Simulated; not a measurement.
The numbers below are computed, except where a source is named.
Species: Rn+. Configuration: [Hg] 6p5 (the NIST ground configuration).

Code: a radial shooting solver on a logarithmic mesh with Libxc functionals. Model: Dirac Kohn-Sham, PBE, spin-unpolarised, spherical densities, point nucleus; open shells are shared between the two j in proportion to 2j + 1.

Energy parts (eV):
total: -642757.52
kinetic: 763036.67
electron-nucleus: -1638233.42
Hartree: 243979.84
exchange-correlation: -11540.62

Orbitals (lengths in bohr, moments of r in powers of bohr; r(max) is where P^2 peaks; r(90%) holds 90 % of the orbital's charge):
orbital,occ.,eigenvalue (eV),<r^4>,r(max),<1/r>,r(90%)
1s1/2,2,-98464.90,2.778e-07,0.009113,109.5,0.0277
2s1/2,2,-17919.39,0.00003899,0.05362,27.30,0.0984
2p1/2,2,-17236.18,0.00002274,0.03889,27.21,0.0857
2p3/2,4,-14484.46,0.00003892,0.04708,21.08,0.0982
3s1/2,2,-4400.842,0.001397,0.1510,9.983,0.240
3p1/2,2,-4092.032,0.001201,0.1403,9.884,0.231
3p3/2,4,-3469.626,0.001780,0.1568,8.273,0.255
3d3/2,4,-2970.478,0.001149,0.1212,8.175,0.229
3d5/2,6,-2840.237,0.001290,0.1257,7.829,0.236
4s1/2,2,-1056.085,0.02962,0.3379,4.257,0.511
4p1/2,2,-920.1628,0.03081,0.3347,4.145,0.517
4p3/2,4,-763.7208,0.04452,0.3674,3.590,0.567
4d3/2,4,-544.3985,0.04927,0.3569,3.400,0.583
4d5/2,6,-515.2675,0.05480,0.3666,3.279,0.599
4f5/2,6,-229.0119,0.07014,0.3187,2.975,0.635
4f7/2,8,-221.9719,0.07409,0.3230,2.929,0.644
5s1/2,2,-210.1487,0.6232,0.7207,1.822,1.09
5p1/2,2,-160.9721,0.7964,0.7491,1.705,1.16
5p3/2,4,-128.2815,1.185,0.8229,1.501,1.28
5d3/2,4,-57.9628,2.590,0.9206,1.249,1.56
5d5/2,6,-53.5372,2.963,0.9474,1.205,1.61
6s1/2,2,-30.6048,21.35,1.642,0.7092,2.65
6p1/2,1.66667,-18.8358,42.36,1.860,0.6000,3.14
6p3/2,3.33333,-14.8770,70.46,2.094,0.5217,3.57

The highest occupied level is 6p3/2 at -14.877 eV. Summed over all electrons, <r^2> = 64.86 bohr^2, which gives a Langevin (diamagnetic) susceptibility term of -51.4 x 10^-6 cm^3/mol. The density falls to 0.001 e/bohr^3 at r = 4.28 bohr.

Timing: the calculation behind this took 0.25 s of wall time on one thread (processor not recorded).
